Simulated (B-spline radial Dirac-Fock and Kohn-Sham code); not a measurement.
Electron momentum distribution of Th⁵²⁺: Compton profiles

System: thorium as Th⁵²⁺ in the configuration 1s2 2s2 2p6 3s2 3p6 3d10 4s2 4p6 4d2.

Level of theory: the impulse approximation on Dirac-Fock densities; an atomic code on a B-spline grid. pz is in atomic units of momentum; subshell profiles are per electron, for a selection of subshells; open shells are spread over both j values by their weights.

```
  pz   J total   J 4s1/2   J 4p1/2   J 4p3/2   J 4d5/2
   0     1.461     0.102    0.0651    0.0694    0.0514
0.59     1.456     0.100    0.0651    0.0694    0.0514
0.85     1.451    0.0979    0.0651    0.0694    0.0514
 1.2     1.440    0.0937    0.0650    0.0692    0.0514
 1.7     1.419    0.0858    0.0647    0.0687    0.0514
 2.5     1.368    0.0701    0.0631    0.0666    0.0513
 3.5     1.280    0.0495    0.0587    0.0607    0.0507
   5     1.112    0.0259    0.0463    0.0453    0.0474
 7.2    0.8637    0.0140    0.0240    0.0208    0.0351
  10    0.6471    0.0131   0.00834   0.00787    0.0158
  15    0.4192   0.00444   0.00589   0.00620   0.00347
  21    0.2378   0.00151   0.00251   0.00179   0.00298
  30    0.1117   0.00101  0.000426  0.000512   0.00123
  43   0.04606  0.000152  0.000344  0.000376  0.000203
  61   0.01779  4.68e-05  0.000156  0.000113  1.97e-05
  87  0.006537  3.63e-05  3.89e-05  1.87e-05  1.26e-06
```

J(0) = 1.461. The 4p3/2 subshell gives the largest part, 19 %.

Mean momentum ⟨p⟩ by subshell (a.u.): 1s1/2 107, 2s1/2 38.0, 2p1/2 49.4, 2p3/2 40.3, 3s1/2 19.3, 3p1/2 22.9, 3p3/2 20.2, 3d3/2 24.2, 3d5/2 23.4, 4s1/2 11.7, 4p1/2 13.1, 4p3/2 12.1, 4d3/2 13.8, 4d5/2 13.5.

Values without a named source are computed, but for edge energies of neutral atoms, which are taken from tables.
